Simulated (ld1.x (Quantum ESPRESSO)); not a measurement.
## Transferability test, PAW potential for Mg (Z = 12)

```json
{"Element": "Mg", "Generator": "ld1.x (Quantum ESPRESSO) 7.5", "Type": "PAW", "Functional": "PBE", "Relativity": "non-relativistic", "Frozen core": "[He]", "Valence charge": "10", "Reference configuration": "2s2 2p6 3s1.5 3p0.5", "Partial waves": "2s (bound): rcut 1.30, rcutus 1.40 bohr; 3s (bound): rcut 1.30, rcutus 1.40 bohr; 2p (bound): rcut 1.25, rcutus 1.70 bohr; 3p (bound): rcut 1.25, rcutus 1.70 bohr; 3d channel at 0.15 Ry: rcut 1.20, rcutus 1.55 bohr", "Local potential": "all-electron potential smoothed inside 1.15 bohr (lloc = -1)", "Core correction": "Bessel-smoothed model core inside 0.65 bohr", "Augmentation charge": "PSQ, inside the norm-conserving radii"}
```

Energies are relative to the spin-unpolarised reference configuration 2s2 2p6 3s1.5 3p0.5; without spin polarisation the order of configurations can differ from experiment. Not all tests gave a result: 1 of 7 tests not solved or not reliable. Left out of the table: 2s2 2p6 3s0 3p1 (solver errors, printed error -2.9 eV). The frozen-core shift is the all-electron ΔE with the core orbitals held at their reference shape minus the fully relaxed ΔE.

Its overlap operator is not positive definite in a basis up to 400 Ry (lowest eigenvalue s -9.02), so the file is unfit for use: the generalised eigenproblem breaks down once the basis is large enough, and its test numbers describe a broken file.

```json
{"valence configuration": "2s2 2p6 3s2 3p0", "charge": "0", "ΔE all-electron (eV)": "-1.710", "error AE − PS (meV)": "+1.7", "frozen-core shift (meV)": "0.0"}
{"valence configuration": "2s2 2p6 3s1 3p0", "charge": "+1", "ΔE all-electron (eV)": "6.239", "error AE − PS (meV)": "+8.7", "frozen-core shift (meV)": "0.0"}
{"valence configuration": "2s2 2p6 3s0 3p0", "charge": "+2", "ΔE all-electron (eV)": "21.241", "error AE − PS (meV)": "-0.4", "frozen-core shift (meV)": "0.0"}
{"valence configuration": "2s2 2p6 3s1 3p1", "charge": "0", "ΔE all-electron (eV)": "1.766", "error AE − PS (meV)": "+1.0", "frozen-core shift (meV)": "0.0"}
{"valence configuration": "2s2 2p5 3s2 3p0", "charge": "+1", "ΔE all-electron (eV)": "56.877", "error AE − PS (meV)": "+1262", "frozen-core shift (meV)": "+0.4"}
{"valence configuration": "2s2 2p6 3s1.5 3p0", "charge": "+0.5", "ΔE all-electron (eV)": "1.430", "error AE − PS (meV)": "+0.4", "frozen-core shift (meV)": "0.0"}
```

Levels in the configuration 2s2 2p6 3s2 3p0:

| level | all-electron (eV) | pseudo (eV) |
| --- | --- | --- |
| 2s | -79.552 | -79.644 |
| 2p | -46.656 | -46.745 |
| 3s | -4.699 | -4.708 |

The ghost test of this file was not conclusive.

Timing: the calculation behind this took 2.5 s of wall time on one thread (processor not recorded).
